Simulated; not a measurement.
C2H8BN. The species carries charge 0 and has multiplicity 1. The bonds changed during the relaxation, so this is another structure than the one it started from.

Z-matrix (Å, degrees):
```
B
N 1 1.611
C 1 1.568 2 56.3
H 1 1.199 2 112.6 3 111.4
H 1 1.201 2 112.0 3 -109.8
H 2 1.009 1 120.2 3 104.2
H 2 1.008 1 121.0 3 -105.6
C 3 1.500 1 124.1 2 -102.0
H 3 1.087 1 119.1 2 98.8
H 8 1.096 3 113.2 1 144.0
H 8 1.094 3 110.9 1 21.6
H 8 1.092 3 109.4 1 -95.9
```

List the harmonic frequencies (cm⁻¹, unscaled) at PBE0-D4/def2-TZVP. (Best estimate.)

Computed: 235, 298, 363, 597, 624, 759, 827, 871, 898, 939, 982, 1003, 1064, 1093, 1179, 1211, 1245, 1380, 1411, 1483, 1486, 1612, 2536, 2611, 3025, 3093, 3121, 3144, 3566, 3674.

Is this a minimum?

Yes, all 30 modes are real.

Give the ideal-gas thermochemistry at 298.15 K and 1 bar (rigid rotor, harmonic oscillator; point group C1, symmetry number 1).

Zero-point energy 277.1 kJ/mol; H(298) − E = 292.6 kJ/mol; entropy 287.3 J/(mol·K), of which translation 159.3, rotation 100.3, vibration 27.7; G(298) − E = 206.9 kJ/mol.

And at 400, 500, 600, 800 and 1000 K?


```
T (K)  H − E (kJ/mol)  S (J/mol/K)  G − E (kJ/mol)
  400           302.6        315.9           176.2
  500           314.9        343.2           143.3
  600           329.2        369.3           107.6
  800           362.8        417.4            28.9
 1000           401.3        460.3           -59.0
```

Rotational constants (cm⁻¹)?

0.4841, 0.211, 0.1812.

Wall times of runs on this molecule (12 atoms): PBE0-D4/def2-TZVP relaxation, 21 s; PBE0-D4/def2-TZVP vibrational analysis, 2.6 min. They ran on 2 threads of Arm Neoverse V2. The hosts were shared, and the program was a development build.
